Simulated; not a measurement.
Species: Ca VIII. Configuration: [Ne] 3s1 3p1 3d1 (not the ground configuration). Method: non-relativistic Kohn-Sham, PBE, spin-polarised, spherical densities, point nucleus; open shells are filled with parallel spins first; computed with a radial shooting solver on a logarithmic mesh with Libxc functionals.

Local quantities along the radius. ELF = 1/(1 + alpha^2) is the electron localisation function; alpha = (tau - tau_W)/tau_unif compares the Pauli kinetic energy density with that of the uniform gas (summed over spins); r v_xc is r times the local exchange-correlation potential of spin up (hartree bohr); s = |grad rho|/(2 (3 pi^2)^(1/3) rho^(4/3)) is the reduced gradient.

r (bohr)	ELF	alpha	r v_xc	s
0.003642	1.000	0.01227	-0.09401	0.3893
0.004107	1.000	0.01258	-0.1013	0.3916
0.004668	1.000	0.01297	-0.1101	0.3945
0.005305	1.000	0.01342	-0.1198	0.3978
0.005981	1.000	0.01392	-0.1300	0.4014
0.006798	1.000	0.01455	-0.1420	0.4057
0.007726	1.000	0.01529	-0.1553	0.4106
0.008711	1.000	0.01614	-0.1691	0.4159
0.009901	1.000	0.01721	-0.1852	0.4223
0.01116	1.000	0.01843	-0.2017	0.4293
0.01269	1.000	0.02003	-0.2209	0.4378
0.01442	1.000	0.02202	-0.2416	0.4476
0.01626	0.999	0.02435	-0.2625	0.4582
0.01848	0.999	0.02750	-0.2861	0.4713
0.021	0.999	0.03158	-0.3111	0.4864
0.02368	0.999	0.03659	-0.3355	0.5029
0.02691	0.998	0.04371	-0.3622	0.5233
0.03035	0.997	0.05278	-0.3875	0.5455
0.03449	0.996	0.06625	-0.4140	0.5729
0.0392	0.993	0.08568	-0.4395	0.6047
0.0442	0.988	0.1123	-0.4616	0.6389
0.05023	0.977	0.1550	-0.4824	0.6799
0.05664	0.955	0.2164	-0.4985	0.7219
0.06437	0.908	0.3189	-0.5115	0.7679
0.07316	0.812	0.4814	-0.5200	0.8087
0.08249	0.663	0.7122	-0.5244	0.8316
0.09375	0.474	1.053	-0.5261	0.8216
0.1066	0.325	1.441	-0.5251	0.7560
0.1201	0.256	1.705	-0.5246	0.6403
0.1365	0.255	1.708	-0.5403	0.4891
0.154	0.321	1.456	-0.5861	0.3701
0.175	0.456	1.093	-0.6584	0.3032
0.1989	0.615	0.7913	-0.7317	0.2984
0.2242	0.734	0.6019	-0.7915	0.3341
0.2548	0.811	0.4822	-0.8400	0.3994
0.2896	0.848	0.4231	-0.8683	0.4853
0.3266	0.855	0.4113	-0.8734	0.5840
0.3712	0.831	0.4508	-0.8544	0.7113
0.4185	0.756	0.5675	-0.8163	0.8520
0.4756	0.575	0.8596	-0.7650	1.010
0.5406	0.329	1.428	-0.7134	1.120
0.6095	0.198	2.010	-0.6629	1.077
0.6927	0.208	1.954	-0.6772	0.8475
0.781	0.346	1.375	-0.7828	0.6428
0.8877	0.547	0.9101	-0.8712	0.6107
1.009	0.660	0.7177	-0.8977	0.7484
1.138	0.674	0.6948	-0.8632	0.9825
1.293	0.612	0.7965	-0.7721	1.341
1.469	0.471	1.059	-0.6560	1.859
1.657	0.290	1.563	-0.5699	2.580
1.883	0.122	2.681	-0.5270	3.794
2.123	0.038	5.002	-0.4921	5.699
2.413	0.008	11.08	-0.4082	9.324
2.743	0.001	28.27	-0.2909	16.32
3.092	0.000	77.89	-0.1881	29.55
3.514	0.000	268.3	-0.1061	60.54

On this mesh the ELF has minima near r = 0.14, 0.61 bohr, which separate the shells, and maxima near 0.33 (0.86), 1.1 (0.67).

Time and hardware: the calculation behind this needed 0.16 s (wall time) on one thread (processor not recorded).
